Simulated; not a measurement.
Input (wB97X/def2-TZVPD):

Input:
```yaml
crystal:
  periodic: [false, false, false]
  atoms:
    - {symbol: Cs, position_ang: [-0.00000000, -0.00000000, -0.35080573]}
    - {symbol: F, position_ang: [0.00000000, 0.00000000, 2.14381277]}
basis:
  gaussian:
    orbitals: def2-TZVPD
hamiltonian:
  xc: {name: wB97X}
```

End of the output:

```
integrals: 0.06 GiB planned
506 factors; their error is unknown
integrals: 0.09 GiB planned
211 factors; integrals over basis functions are off by at most 2.6e-5 eV
mean field: 0.28 GiB planned
mean field evaluation 1: about -3263.1175 eV, gradient 5.1e1 eV
mean field evaluation 2: about -3253.8515 eV, gradient 9.6e1 eV
mean field evaluation 4: about -3267.6189 eV, gradient 1.3e0 eV
mean field evaluation 8: about -3267.6258 eV, gradient 4.2e-2 eV
mean field evaluation 16: about -3267.6258 eV, gradient 1.8e-5 eV
mean field -3267.62581283 eV, -120.0830337452 hartree, gradient 1.8e-5 eV, S^2 0.000000; 0 other end points of the search recorded, 0 dependent functions left out
reference -3267.62578236 eV, -120.0830326253 hartree; 9, 9 occupied and 63, 63 virtual orbitals, 506 factors
Total energy: -3267.62578236 eV, -120.0830326253 hartree
```
